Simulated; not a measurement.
A set of 12 reactions (redistribution), with CCSD(T)/CBS values in kJ/mol:

| reaction | ΔE |
| --- | --- |
| `CO[Si](F)(Cl)SC` + `[OH][Ge][SH]` → `CO[Si](F)(S)Cl` + `C[S][Ge][OH]` | -0.2 |
| `[Br][Sn][Br]` + `C[CH2][GaH][NH2]` → `C[CH2][Sn][Br]` + `[NH2][GaH][Br]` | 27.7 |
| `[OH][Al]([Cl])[Cl]` + `[OH][GaH][CH2][SiH3]` → `[OH][Al]([OH])[Cl]` + `[SiH3][CH2][GaH][Cl]` | -39.5 |
| `CCB(C)O` + `B[SiH2]OBF` → `BB(C)CC` + `O[SiH2]OBF` | 24.3 |
| `[CH3][Hf]([CH3])([F])[F]` + `Cl[Si]Cl` → `[CH3][Hf]([F])([F])[Cl]` + `C[Si]Cl` | -71.6 |
| `CO[Si]C` + `N[SiH](O)F` → `C[Si]N` + `CO[SiH](O)F` | -25.1 |
| `O[SiH](O)[AlH2]` + `[NH2][GaH][CH2]Cl` → `O[SiH](O)CCl` + `[NH2][GaH][AlH2]` | -61.4 |
| `C[S][Al]([OH])[SiH3]` + `CO[SiH2]Cl` → `[OH][AlH][SiH3]` + `CO[SiH](Cl)SC` | 51.5 |
| `N#[C][Al]([F])[F]` + `B[S][GeH3]` → `B[S][Al]([F])[F]` + `N#[C][GeH3]` | -35.1 |
| `O[Si@H](Cl)C[Si@H](O)Cl` + `O[SiH2][SiH](F)Cl` → `O[Si@H](Cl)[Si@H](F)Cl` + `O[SiH2]C[SiH](O)Cl` | 0.6 |
| `B[SiH](O)C=O` + `F[SiH2]Cl` → `B[SiH](O)F` + `O=C[SiH2]Cl` | 2.4 |
| `NB[SeH]` + `[OH][GeH2][SiH2][SiH3]` → `NB[SiH2][SiH3]` + `[OH][GeH2][SeH]` | 22.9 |

Program: an electronic-structure code. Geometries: PBE0-D4/def2-TZVP. ΔE: electronic, gas phase. CCSD(T)/CBS adds triple-zeta CCSD(T) − MP2 to the extrapolated MP2 energy (def2 sets, frozen cores). This one scheme is used for every species. DFT in def2-TZVPP. B3LYP here is the variant with VWN-RPA as its local correlation; programs differ in this. Elements past krypton have def2 core potentials. For Br, Ga, Ge, Hf, Se, Sn outer-core shells are correlated without core-valence functions, which leaves a few kJ/mol of doubt a bond. Scalar relativity is left out up to krypton. One conformer a species, not always the lowest. Close contacts that the SMILES don't draw, and that count in the energies: H···Al 1.92 Å in `B[S][Al]([F])[F]`.

Give the mean, mean absolute and largest difference (level minus CCSD(T)/CBS, kJ/mol) for: r2SCAN-D4, PBE0-D4, B3LYP-D4, ωB97X-V, ωB97M-V, B2PLYP, PBE, r2SCAN, B3LYP, HF/def2-TZVPP, MP2/def2-TZVPP, SCS-MP2/def2-TZVPP, HF/def2-QZVPP, HF/CBS(def2). (Best estimate.)

Computed: 
```
             level  mean  mean absolute  largest
         r2SCAN-D4   0.1            2.0      7.3
           PBE0-D4   0.3            1.7      4.6
          B3LYP-D4   1.2            3.4     12.3
           ωB97X-V  -0.6            2.0     -4.4
           ωB97M-V  -0.6            2.6     -6.6
            B2PLYP   0.1            1.7      8.4
               PBE   2.7            3.7      9.1
            r2SCAN   0.0            1.9      7.1
             B3LYP   1.3            3.3     12.1
     HF/def2-TZVPP  -3.5            8.5     22.0
    MP2/def2-TZVPP  -1.3            1.6     -9.6
SCS-MP2/def2-TZVPP  -1.3            2.5     -9.9
     HF/def2-QZVPP  -3.6            8.4     21.4
      HF/CBS(def2)  -3.6            8.4     21.3
```

The largest T1 diagnostic in the set is 0.016, for `B[SiH](O)C=O` (customary mark 0.02).

CCSD(T)/CBS is a level of theory with its own doubt, and the functionals carry their triple-zeta basis error, so these figures describe this set and don't rank the functionals.

Wall-clock times of runs on species here (3 to 15 atoms): PBE0-D4/def2-TZVPP single point (48 runs), 0.95 to 8 s each on 2 to 4 threads, plus one NVIDIA H100 GPU for 5 of the runs; r2SCAN-D4/def2-TZVPP single point (48 runs), 1.4 to 11 s each on 2 to 4 threads, plus one NVIDIA H100 GPU for 5 of the runs; B97M-V/def2-TZVPP single point (34 runs), 2.2 to 15 s each on 2 to 4 threads; CCSD(T)/def2-QZVPP single point (5 runs), 8.5 to 15 s each on 2 threads, plus one NVIDIA H100 GPU for 4 of the runs; PBE0-D4/def2-TZVP relaxation (48 runs), 7.5 s to 1.8 min each on 2 to 4 threads, plus one NVIDIA H100 GPU for 7 of the runs; PBE0-D4/def2-TZVP vibrational analysis (34 runs), 7.5 s to 3.4 min each on 2 to 4 threads, plus one NVIDIA H100 GPU for one of the runs. They ran on various AMD EPYC, Arm Neoverse and Intel Xeon processors (where recorded). Some hosts and some GPUs were shared with other jobs. The program was a development build.
